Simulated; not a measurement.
Ds, 110 electrons, occupied as [Rn] 5f14 6d9 7s1 (a chosen configuration; the ground configuration is not known). Calculated with a radial shooting solver on a logarithmic mesh with Libxc functionals: Dirac Kohn-Sham, PBE, spin-unpolarised, spherical densities, finite nucleus; open shells are shared between the two j in proportion to 2j + 1; Fermi nuclear charge, rms radius 6.05 fm (estimated from 0.836 A^(1/3) + 0.57 fm).

Normalised radial functions P(r) = r R(r) (large component), r in bohr:

r,7s1/2
0.0008552,0.0424
0.001168,0.0487
0.001596,0.0548
0.00218,0.0598
0.002979,0.0622
0.004102,0.0600
0.005604,0.0507
0.007656,0.0317
0.01046,0.0017
0.01429,-0.0366
0.01952,-0.0731
0.02667,-0.0881
0.03644,-0.0584
0.04978,0.0212
0.068,0.1064
0.0929,0.1056
0.1269,-0.0276
0.1748,-0.1628
0.2388,-0.0686
0.3262,0.1788
0.4457,0.1756
0.6088,-0.1654
0.8318,-0.3431
1.136,-0.0328
1.552,0.4618
2.121,0.7054
2.897,0.6074
3.958,0.3516
5.407,0.1382
7.387,0.0338

7s1/2: eigenvalue -8.028 eV, 6 radial nodes at r = 0.0106, 0.0464, 0.121, 0.261, 0.531, 1.16 bohr, <r> = 2.66 bohr, 90 % of the charge inside 3.93 bohr.

Run time: the run behind this needed 0.28 s on one thread of Arm Neoverse N1. The host was shared with other jobs, which can slow a run.
